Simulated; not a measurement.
Reactions of `O[CH]([SiH3])[SnH3]`.

Isolated molecules relaxed with PBE0-D4/def2-TZVP; ΔE leaves out vibrations. CBS: MP2 limit from def2 TZ/QZ plus the TZ coupled-cluster correction, frozen cores. This one scheme is used for every species, atoms too. DFT in def2-TZVPP. B3LYP here is the variant with VWN-RPA as its local correlation; programs differ in this. No spin–orbit coupling; open shells (•) take unrestricted orbitals. Spin–orbit coupling would lower the free atoms: a little for C, O, Si; strongly for Sn. def2 core potentials past Kr. Bonds to Sn are less sure, by a few kJ/mol each and by 10 to 20 or more in all where they break to atoms, as the def2 sets lack core-valence functions. One conformer a species, not always the lowest.

```csv
reaction,CCSD(T)/CBS(def2) (kJ/mol)
`O[CH]([SiH3])[SnH3]` → `O[CH2][SnH3]` + `[SiH2]`,231
`O[CH]([SiH3])[SnH3]` + `C=CCO` → `C=CCO[SiH3]` + `O[CH2][SnH3]`,-88
`O[CH]([SiH3])[SnH3]` + `O[SiH3]` → `O[SiH2]C(O)[SiH3]` + `[SnH4]`,?
`O[CH]([SiH3])[SnH3]` → `[CH3][SnH2][SiH2]O`,?
`O[CH]([SiH3])[SnH3]` + HCl → `OC([SiH3])Cl` + `[SnH4]`,25
`O[CH]([SiH3])[SnH3]` → `[SiH3]C[O][SnH3]`,-41
`O[CH]([SiH3])[SnH3]` → `O[SiH2][CH2][SnH3]`,-224
`O[CH]([SiH3])[SnH3]` + CH₄ → `C[CH]([SiH3])[SnH3]` + H₂O,-70
`O[CH]([SiH3])[SnH3]` → `CO[SiH2][SnH3]`,-148
`O[CH]([SiH3])[SnH3]` → C• + 8 H• + O• + Si• + Sn•,?
```

**Question.** Fill in the missing values. (An estimate is asked.)

**Answer.** The calculation gave: `O[CH]([SiH3])[SnH3]` + `O[SiH3]` → `O[SiH2]C(O)[SiH3]` + `[SnH4]`: -19.5 kJ/mol; `O[CH]([SiH3])[SnH3]` → `[CH3][SnH2][SiH2]O`: -229.1 kJ/mol; `O[CH]([SiH3])[SnH3]` → C• + 8 H• + O• + Si• + Sn•: +3620.4 kJ/mol.

Largest T1 diagnostic: 0.014, for `[SiH2]`.

Wall times of runs on species here (2 to 14 atoms): PBE0-D4/def2-TZVPP single point (17 runs), 0.2 to 4.6 s each on 2 to 4 threads, plus one NVIDIA H100 GPU for one of the runs; CCSD(T)/def2-TZVPP single point (17 runs), 0.25 s to 5.3 min each on 2 to 4 threads, plus one NVIDIA H100 GPU for one of the runs. They ran on various AMD EPYC, Arm Neoverse and Intel Xeon processors (where recorded). Some hosts and some GPUs were shared with other jobs. The program was a development build.
